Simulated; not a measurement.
Reactions of CH8AlClSi2, SMILES `[SiH3][CH2][AlH][SiH2]Cl`.

Isolated molecules relaxed with PBE0-D4/def2-TZVP; ΔE leaves out vibrations. CBS: MP2 limit from def2 TZ/QZ plus the TZ coupled-cluster correction, frozen cores. This one scheme is used for every species. Functionals use def2-TZVPP. For Br outer-core shells are correlated without core-valence functions, which leaves a few kJ/mol of doubt a bond. Scalar relativity is left out up to krypton. One conformer a species, not always the lowest. Close contacts that the SMILES don't draw, and that count in the energies: Cl···Al 2.50 Å in `[SiH3][CH2][AlH][SiH2]Cl`.

```csv
reaction,CCSD(T)/CBS(def2) (kcal/mol)
`[SiH3][CH2][AlH][SiH2]Cl` → `[SiH3][CH2][AlH][Cl]` + `[SiH2]`,37.2
`[SiH3][CH2][AlH][SiH2]Cl` + H₂ → `[SiH3][CH2][AlH][SiH3]` + HCl,?
`[SiH3][CH2][AlH][SiH2]Cl` + `CCO` → `CCO[SiH2]Cl` + `[AlH2][CH2][SiH3]`,-25.3
`[SiH3][CH2][AlH][SiH2]Cl` → `C[Si]([AlH2])([SiH3])Cl`,?
`[SiH3][CH2][AlH][SiH2]Cl` + HBr → `[SiH3][CH2][AlH][Br]` + `[SiH3]Cl`,-41.7
`[SiH3][CH2][AlH][SiH2]Cl` + H–F → `[F][AlH][SiH2]Cl` + `C[SiH3]`,-41.8
`[SiH3][CH2][AlH][SiH2]Cl` + `F[SiH2]Cl` → `[SiH3][CH2][AlH][Cl]` + `F[SiH2][SiH2]Cl`,-13.7
`[SiH3][CH2][AlH][SiH2]Cl` + `F[Si](S)(Cl)Cl` → `F[Si](Cl)(Cl)S[SiH2]Cl` + `[AlH2][CH2][SiH3]`,-15.3
`[SiH3][CH2][AlH][SiH2]Cl` → `[CH3][AlH][SiH2]Cl` + `[SiH2]`,58.5
`[SiH3][CH2][AlH][SiH2]Cl` + `N[SiH3]` → `[SiH3][NH][AlH][SiH2]Cl` + `C[SiH3]`,?
```

Fill in the missing values. (Best estimate.)

The calculation gave: `[SiH3][CH2][AlH][SiH2]Cl` + H₂ → `[SiH3][CH2][AlH][SiH3]` + HCl: +17.3 kcal/mol; `[SiH3][CH2][AlH][SiH2]Cl` → `C[Si]([AlH2])([SiH3])Cl`: +1.1 kcal/mol; `[SiH3][CH2][AlH][SiH2]Cl` + `N[SiH3]` → `[SiH3][NH][AlH][SiH2]Cl` + `C[SiH3]`: -24.2 kcal/mol.

Largest T1 diagnostic: 0.014, for `[SiH2]`.

Wall times of runs on species here (2 to 13 atoms): PBE0-D4/def2-TZVPP single point (23 runs), 0.05 to 9.6 s each on 2 to 4 threads, plus one NVIDIA H100 GPU for one of the runs; PBE0-D4/def2-TZVP relaxation (23 runs), 0.15 s to 7.7 min each on 2 to 4 threads, plus one NVIDIA H100 GPU for one of the runs. They ran on various AMD EPYC, Arm Neoverse and Intel Xeon processors (where recorded). Some hosts and some GPUs were shared with other jobs. The program was a development build.
